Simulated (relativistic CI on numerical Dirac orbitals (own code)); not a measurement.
## Electric-dipole lines of Ds X

Computed by Dirac-Coulomb-Breit CI, KLI orbitals optimised for each configuration, model QED, unscaled Slater integrals (own radial code, finite nucleus).

Configurations in the expansion (outside the closed core [Xe] 4f14 5d10 6s2): 5f¹⁴6p⁶6d, 5f¹⁴6p⁶7s, 5f¹⁴6p⁶6f, 5f¹⁴6p⁶7p, 5f¹⁴6p⁵6d², 5f¹⁴6p⁶6g, 5f¹⁴6p⁶7d, 5f¹⁴6p⁶8s, 5f¹³6p⁶6d², 5f¹⁴6p⁶5g, 5f¹⁴6p⁶8p, 5f¹⁴6p⁵6d7s. Double excitations out of closed p, d and f shells are left out; levels of such configurations are missing from the list, as are those of other unlisted configurations, and high levels can miss mixing partners.

```
λ vac (nm)                 Lower                     Upper   A (s⁻¹)  log gf  S velocity/length
    13.104   5f¹⁴6p⁶7s ²S1/2 [3]  5f¹⁴6p⁵6d7s ²P°3/2 [165]  3.21e+11    0.52               0.66
    13.106   5f¹⁴6p⁶6d ²D3/2 [1]   5f¹⁴6p⁵6d² ²D°3/2 [149]  1.04e+12    1.03               0.66
    13.232   5f¹⁴6p⁶6d ²D5/2 [2]   5f¹⁴6p⁵6d² ²P°3/2 [156]  6.55e+11    0.84               0.67
    13.247   5f¹⁴6p⁶6d ²D5/2 [2]   5f¹⁴6p⁵6d² ²F°7/2 [155]  5.98e+11    1.10               0.68
    13.305   5f¹⁴6p⁶7s ²S1/2 [3]  5f¹⁴6p⁵6d7s ²P°1/2 [163]  6.33e+11    0.53               0.66
    13.306   5f¹⁴6p⁶6d ²D5/2 [2]   5f¹⁴6p⁵6d² ²D°5/2 [154]  4.40e+11    0.85               0.64
    13.316   5f¹⁴6p⁶6d ²D3/2 [1]   5f¹⁴6p⁵6d² ²P°1/2 [148]  5.37e+11    0.46               0.64
    13.352   5f¹⁴6p⁶6d ²D5/2 [2]   5f¹⁴6p⁵6d² ²F°5/2 [153]  3.85e+11    0.79               0.64
    13.360   5f¹⁴6p⁶7s ²S1/2 [3]  5f¹⁴6p⁵6d7s ⁴D°3/2 [161]  3.08e+11    0.52               0.68
    13.615   5f¹⁴6p⁶6d ²D5/2 [2]   5f¹⁴6p⁵6d² ⁴D°7/2 [150]  8.91e+10    0.30               0.66
    14.073   5f¹⁴6p⁶6d ²D3/2 [1]   5f¹⁴6p⁵6d² ⁴G°5/2 [142]  2.32e+11    0.62               0.65
    17.245   5f¹⁴6p⁶6d ²D3/2 [1]   5f¹³6p⁶6d² ²F°5/2 [114]  1.55e+11    0.62               0.63
    17.351   5f¹⁴6p⁶6d ²D3/2 [1]   5f¹³6p⁶6d² ²F°5/2 [110]  2.58e+11    0.84               0.61
    17.437   5f¹⁴6p⁶6d ²D5/2 [2]   5f¹³6p⁶6d² ²D°5/2 [130]  2.69e+11    0.87               0.56
    17.597   5f¹⁴6p⁶6d ²D5/2 [2]   5f¹³6p⁶6d² ²F°7/2 [126]  1.19e+11    0.64               0.62
    17.653   5f¹⁴6p⁶6d ²D3/2 [1]   5f¹³6p⁶6d² ²P°1/2 [102]  2.11e+11    0.30               0.60
    17.681   5f¹⁴6p⁶6d ²D5/2 [2]   5f¹³6p⁶6d² ²F°7/2 [124]  1.17e+11    0.64               0.62
    17.851   5f¹⁴6p⁶6d ²D5/2 [2]   5f¹³6p⁶6d² ⁴P°3/2 [122]  1.06e+11    0.31               0.63
    17.882   5f¹⁴6p⁶6d ²D3/2 [1]    5f¹³6p⁶6d² ²D°3/2 [89]  8.98e+10    0.24               0.59
    19.505   5f¹⁴6p⁶6d ²D3/2 [1]   5f¹⁴6p⁵6d7s ²F°5/2 [51]  6.28e+10    0.33               0.73
    19.630   5f¹⁴6p⁶6d ²D5/2 [2]   5f¹⁴6p⁵6d7s ²F°7/2 [76]  5.89e+10    0.43               0.74
    20.893   5f¹⁴6p⁶7s ²S1/2 [3]  5f¹⁴6p⁵6d7s ²P°3/2 [132]  2.06e+11    0.73               0.58
    21.115   5f¹⁴6p⁶7s ²S1/2 [3]  5f¹⁴6p⁵6d7s ²P°1/2 [128]  2.53e+11    0.53               0.54
    21.792   5f¹⁴6p⁶6d ²D3/2 [1]    5f¹⁴6p⁵6d² ²F°5/2 [31]  1.52e+11    0.81               0.58
    21.796   5f¹⁴6p⁶6d ²D5/2 [2]    5f¹⁴6p⁵6d² ²D°5/2 [41]  5.97e+10    0.41               0.55
    22.081   5f¹⁴6p⁶6d ²D5/2 [2]    5f¹⁴6p⁵6d² ²D°5/2 [38]  6.27e+10    0.44               0.55
    22.468   5f¹⁴6p⁶6d ²D3/2 [1]    5f¹⁴6p⁵6d² ²D°3/2 [30]  9.50e+10    0.46               0.56
    22.669   5f¹⁴6p⁶6d ²D5/2 [2]    5f¹⁴6p⁵6d² ²F°7/2 [35]  9.23e+10    0.76               0.58
    42.661  5f¹⁴6p⁶7p ²P°1/2 [4]      5f¹⁴6p⁶7d ²D3/2 [32]  2.69e+10    0.47               0.91
    64.520  5f¹⁴6p⁶7p ²P°3/2 [5]      5f¹⁴6p⁶7d ²D5/2 [36]  1.51e+10    0.75               0.92
```

Terms are leading LS components. Brackets give the number of a level in order of energy, since labels repeat. The list gives strong lines, with weight on those to low levels. Levels whose partners in the same complex of configurations lie outside the list can be far off, and so can their lines. Rates are taken at the computed energies, electric ones in the length gauge. A velocity-to-length ratio far from 1 marks an uncertain rate.

At this charge transitions that keep the count of f electrons are usually good to a few per cent. Terms inside the open d or f shell come out 10 to 20 % too wide with unscaled integrals. Levels and lines within the n = 5 or 6 shells can be off by up to 10 % or somewhat more, and those that change n by about 2 %, since core polarisation is missing. Levels that differ in their count of f electrons can be misplaced by several ten thousand cm⁻¹, since the correlation energy of f electrons is missing or only estimated; rates across such gaps can be off by orders of magnitude.

LS names give the leading component of a level, which can be under half, so a name can repeat, a term be missing and a line seem to break the LS rules.

Time and hardware: the run behind this took 2.8 s of wall time on one thread of Intel Xeon Platinum 8259CL (Skylake/Cascade Lake). The host was shared with other jobs.
